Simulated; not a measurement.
La54+, 3 electrons, occupied as [He] 3d1 (not the ground configuration).

Method: Dirac Kohn-Sham, XLYP, spin-unpolarised, spherical densities, finite nucleus; open shells fill j = l - 1/2 first; Fermi nuclear charge, rms radius 4.855 fm; computed with a radial shooting solver on a logarithmic mesh with Libxc functionals.

Energy parts (eV):
part                      energy
total                  -96195.47
kinetic                105376.36
electron-nucleus      -202946.43
Hartree                  2470.11
exchange-correlation    -1095.51

Orbitals (lengths in bohr, moments of r in powers of bohr):
| orbital | occ. | eigenvalue (eV) | <r^2> | <r^4> | <r> | <1/r> |
|---|---|---|---|---|---|---|
| 1s1/2 | 2 | -44720.20 | 0.0008422 | 1.854e-06 | 0.02492 | 62.28 |
| 3d3/2 | 1 | -4575.433 | 0.04009 | 0.002614 | 0.1869 | 6.280 |
| 3d5/2 | 0 | -4533.102 | 0.04114 | 0.002736 | 0.1896 | 6.164 |

The highest occupied level is 3d3/2 at -4575.4 eV. Summed over all electrons, <r^2> = 0.04178 bohr^2, which gives a Langevin (diamagnetic) susceptibility term of -0.0331 x 10^-6 cm^3/mol.

Time and hardware: the calculation behind this took 0.05 s on one thread (processor not recorded).
